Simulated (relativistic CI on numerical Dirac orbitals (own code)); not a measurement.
Radial Dirac CI calculation of Rf⁺.

Command:

```sh
python run_levels.py task.json out
```

Input:

```
atom Rf  Z=104  charge=1  electrons=103
nucleus A=267  rms_radius_fm=5.9532
hamiltonian dirac-coulomb  breit=off  qed=on  c_scale=1
orbitals kli  potential=per-configuration
slater_scale 1
correlation none
mixing on
grid step=0.008 r_max=161.8
scf mixing=0.4 start=green max_iterations=150 tolerance=2e-08 node_fill=0.05
configurations
  [Rn] 5f14 6d 7s2
end
```

Output:

```
SCF 1: [Rn] 5f14 6d 7s2
 iter      energy (Ha)   residual   last orbital (Ha)
    1    -38646.407282   2.74e+00     -0.93972
    2    -38688.181386   1.16e+00     -0.58162
    3    -38691.542193   5.23e-01     -0.57905
    4    -38692.395241   1.49e-01     -0.60096
    5    -38692.435040   2.39e-02     -0.60204
    6    -38692.443376   4.50e-03     -0.60445
    7    -38692.443919   1.23e-03     -0.60530
    8    -38692.444424   1.18e-03     -0.60582
    9    -38692.444208   6.92e-05     -0.60582
   10    -38692.444200   2.10e-05     -0.60584
   11    -38692.444193   2.56e-06     -0.60583
   12    -38692.444194   4.14e-08     -0.60584
   13    -38692.444194   9.94e-09     -0.60584
orbital energies (Ha): 5f5/2 -1.1540  5f7/2 -1.0461  6s -3.2706  6p1/2 -2.2680  6p3/2 -1.5095  7s -0.6058  6d3/2 -0.5108  6d5/2 -0.4717
configuration averages (Ha): Dirac-Coulomb, Breit, QED
  6d                          -38692.444194    0.000000   42.802415
levels: no., configuration, term, J, E (cm-1), weight
   1 6d                     2D   3/2              0.0  1.00
   2 6d                     2D   5/2           5807.9  1.00
lowest total energy -38649.657656 Ha
end: converged
```

Against the reference input this run has: Breit term off, grid step 0.008. The reference run ends at -38590.165423 Ha with Breit and QED terms.

With so few configurations and no correlation, terms lie too far apart (by 10 to 50 % or more near neutrality), their order can be wrong, and levels of other configurations are missing.

Run time about 0.28 s of CPU on one thread of Intel Xeon Platinum 8488C (shared host).
